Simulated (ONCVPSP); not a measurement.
Tb: ONCV pseudisation with PBE, scalar-relativistic reference atom.

| Property | Result |
| --- | --- |
| Element | terbium |
| Generator | ONCVPSP 4.0.1 |
| Type | optimised norm-conserving Vanderbilt (ONCV) |
| Functional | PBE |
| Relativity | scalar-relativistic |
| Frozen core | [Kr] 4d10 |
| Valence charge | 19 |
| Reference configuration | 4f9 5s2 5p6 6s1 (charge +1) |
| Partial waves | 5s+6s: rc 1.90 bohr, ncon 4, nbas 6, qcut 5.4 1/bohr, 2 projectors; 5p: rc 0.55 bohr, ncon 4, nbas 7, qcut 17.2 1/bohr, 2 projectors, debl 2.8 Ha; d scattering state at 0.37 Ha: rc 1.95 bohr, ncon 3, nbas 6, qcut 5.8 1/bohr, 2 projectors, debl 3.1 Ha; 4f: rc 0.90 bohr, ncon 5, nbas 10, qcut 21.7 1/bohr, 2 projectors, debl 2.8 Ha |
| Local potential | polynomial inside 0.55 bohr (lpopt 5, dvloc0 -1 Ha) |
| Core correction | none |

All-electron outer shells of the reference configuration (PBE, scalar-relativistic, ld1.x):

```json
{"shell": "5s", "level (eV)": "-53.90", "outermost node (bohr)": "0.64", "outermost maximum (bohr)": "1.18"}
{"shell": "5p", "level (eV)": "-31.23", "outermost node (bohr)": "0.69", "outermost maximum (bohr)": "1.35"}
{"shell": "4f", "level (eV)": "-9.38", "outermost node (bohr)": "–", "outermost maximum (bohr)": "0.56"}
{"shell": "6s", "level (eV)": "-8.74", "outermost node (bohr)": "1.59", "outermost maximum (bohr)": "3.28"}
```

Is a potential produced?

No. ONCVPSP 4.0.1 stopped with "test_data: must have ncon+3 <= nbas <= ncon+5, l= 0": the input breaks a rule of the program on the basis size: nbas must lie between ncon + 3 and ncon + 5. The 5p radius of 0.55 bohr lies inside the outermost node of the all-electron wave at 0.69 bohr.

Time and hardware: the ONCVPSP run behind this lasted 0.01 s of wall time on one thread (processor not recorded).
